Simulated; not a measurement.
Pu42+, configuration [Kr] 4d10 4f6.

All-electron calculation, scalar-relativistic Kohn-Sham, PBE, spin-polarised, spherical densities, finite nucleus; open shells are filled with parallel spins first (spin-orbit coupling, left out, can overturn this in heavy ions); Fermi nuclear charge, rms radius 5.8948 fm. Program: a radial shooting solver on a logarithmic mesh with Libxc functionals.

Energy parts (eV):
part                       energy
total                  -775543.17
kinetic                 923952.74
electron-nucleus      -1879406.19
Hartree                 191363.08
exchange-correlation    -11452.81

Orbitals (lengths in bohr, moments of r in powers of bohr; r(max) is where P^2 peaks):
orbital,occ.,eigenvalue (eV),<r^4>,<r>,<1/r>,r(max)
1s up,1,-123901.0,1.747e-07,0.01322,127.4,0.007817
1s down,1,-123901.0,1.747e-07,0.01322,127.4,0.007817
2s up,1,-24752.92,0.00002365,0.05549,30.06,0.04673
2s down,1,-24752.55,0.00002364,0.05548,30.07,0.04673
2p up,3,-20724.35,0.00002197,0.05198,24.83,0.04015
2p down,3,-20724.01,0.00002196,0.05198,24.83,0.04015
3s up,1,-7552.588,0.0008188,0.1427,11.11,0.1322
3s down,1,-7542.802,0.0008159,0.1426,11.12,0.1322
3p up,3,-6436.413,0.0009831,0.1472,9.644,0.1354
3p down,3,-6425.960,0.0009792,0.1470,9.657,0.1353
3d up,5,-5503.737,0.0007539,0.1339,8.921,0.1107
3d down,5,-5495.663,0.0007495,0.1337,8.933,0.1106
4s up,1,-3079.386,0.01403,0.2979,5.069,0.2884
4s down,1,-3065.654,0.01410,0.2983,5.057,0.2886
4p up,3,-2693.870,0.01838,0.3169,4.499,0.3065
4p down,3,-2681.263,0.01850,0.3174,4.487,0.3067
4d up,5,-2330.114,0.02035,0.3202,4.139,0.3049
4d down,5,-2317.522,0.02054,0.3210,4.126,0.3052
4f up,6,-1975.892,0.01677,0.2998,3.863,0.2551
4f down,0,-1960.831,0.01704,0.3007,3.853,0.2558

The highest occupied level is 4f up at -1975.9 eV. For comparison, the ionisation energy in NIST's Atomic Spectra Database is 1990 eV (theoretical). In exact Kohn-Sham theory the highest level is minus the ionisation energy; the functional's error, spin-orbit coupling or QED terms that a run lacks, the filling of open shells and the uncertainty of a tabulated value can all part the two. The density falls to 0.001 e/bohr^3 at r = 0.95 bohr. Summed over all electrons, <r^2> = 3.107 bohr^2, which gives a Langevin (diamagnetic) susceptibility term of -2.46 x 10^-6 cm^3/mol. Spin moment in Bohr magnetons: 6. The electron density at the nucleus is 8.014e+06 e/bohr^3 (large components only). The spin density at the nucleus is -129.8 e/bohr^3 (1s 0.3, 2s -30.5, 3s -290.8, 4s 191.2).

Time and hardware: the calculation behind this took 0.21 s on one thread of Arm Neoverse V2. The host was shared with other jobs.
